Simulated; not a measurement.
Results of a calculation; reference values are marked as such.
All-electron atom: Eu4+ in [Xe] 4f4.75 6p0.25 (fractional occupations, a model configuration). Level of theory: scalar-relativistic Kohn-Sham, revPBE, spin-polarised, spherical densities, point nucleus; open shells are filled with parallel spins first (spin-orbit coupling, left out, can overturn this in heavy ions) (a radial shooting solver on a logarithmic mesh with Libxc functionals).

Unscreened Slater integrals over Kohn-Sham orbitals (cm^-1). They are taken over the spin-up orbitals.

F0(6p,6p): 59360
F2(6p,6p): 32680
F0(6p,4f): 78059
F2(6p,4f): 12711
G2(6p,4f): 3399.7
G4(6p,4f): 3161.3
F0(6p,5p): 73376
F2(6p,5p): 21781
G0(6p,5p): 4262.7
G2(6p,5p): 5968.6
F0(6p,5s): 74589
G1(6p,5s): 6933.6
F0(4f,4f): 250720
F2(4f,4f): 120680
F4(4f,4f): 76013
F6(4f,4f): 54769
F0(4f,5p): 160240
F2(4f,5p): 56195
G2(4f,5p): 27402
G4(4f,5p): 21785
F0(4f,5s): 176490
G3(4f,5s): 31999
F0(5p,5p): 133760
F2(5p,5p): 72675
F0(5p,5s): 141500
G1(5p,5s): 95648
F0(5s,5s): 151250

Derived for the open shells (J is the average intra-shell exchange parameter used in DFT+U). 4f: F4/F2 = 0.630, F6/F2 = 0.454, J = (286 F2 + 195 F4 + 250 F6)/6435 = 9795 cm^-1. 6p: J = F2/5 = 6536 cm^-1.

Run time: the run behind this took 0.26 s on one thread (processor not recorded).
